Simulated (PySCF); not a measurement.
## Si2GeH9N

The system: Si2GeH9N, a small molecule; neutral, singlet. The structure, one conformer, was relaxed in the gas phase by PBE0-D3(BJ)/def2-SVP. No frequency run checks that it is a minimum.

SMILES: [SiH3][NH][GeH2][SiH3]

Coordinates in Å:
```
Ge1    -0.535   -0.693    1.111
Si2     1.605    0.343    1.296
N3     -1.111   -0.653   -0.642
Si4    -0.604    0.396   -1.924
H5     -1.550    0.019    2.039
H6     -0.471   -2.174    1.547
H7      2.082    0.127    2.698
H8      1.521    1.812    1.041
H9      2.582   -0.274    0.350
H10    -1.924   -1.236   -0.822
H11    -1.508    1.569   -2.164
H12     0.743    0.929   -1.550
H13    -0.503   -0.351   -3.217
```

Shieldings: GIAO PBE0/pcSseg-1. Shifts are against computed references at the same level: H TMS (σ 31.27 ppm), Si TMS (σ 352.0 ppm). Core levels by delta-SCF with SCAN, pcX-2 on the ionised atom and pcseg-1 elsewhere, spin-free X2C (2p3/2 is the spin-free 2p value less a third of a first-order spin-orbit splitting); from the vacuum level, for chosen atoms.

**Question.** Give the shieldings and core levels atom by atom.

**Answer.** 
```csv
atoms,bonded to,σ (ppm),δ (ppm),core level (eV)
Ge1,1 N + 1 Si + 2 H,1452.7,-,-
Si2,1 Ge + 3 H,452.9,-100.9,2p3/2 106.63
N3,1 Ge + 1 Si + 1 H,275.8,-,1s 403.93
Si4,1 N + 3 H,400.7,-48.7,2p3/2 106.86
H5,1 Ge,26.22,5.04,-
H6,1 Ge,26.34,4.93,-
H7 H8 H9,1 Si,27.49,3.78,-
H10,1 N,32.39,-1.13,-
H11 H12 H13,1 Si,26.56,4.71,-
```

Values are those of this one static structure, with the three H of a rotating XH3 group averaged; atoms that internal rotation interchanges would show their mean in an NMR spectrum.

**Question.** By CAM-B3LYP/def2-SVPD (TDDFT singlets, Tamm-Dancoff triplets, ionisation by delta-SCF), where does absorption start, and what does vertical ionisation take?

**Answer.** The lowest singlet lies at 5.77 eV (f 0.002), the strongest of the first 6 at 7.19 eV (f 0.034), the lowest triplet at 5.40 eV; vertical ionisation takes 9.20 eV.

Shieldings and excitations lack spin-orbit coupling, which matters at and next to atoms heavier than Zn.

Timing: 3 timed runs behind this (inputs of 13 atoms) took 15 to 84 s of wall time each, on one thread of Arm Neoverse V2. Among them: PBE0/pcSseg-1 NMR shielding, 15 s; TDDFT CAM-B3LYP/def2-SVPD, 84 s. Each time covers all that its run computed. The hosts were shared with other jobs.
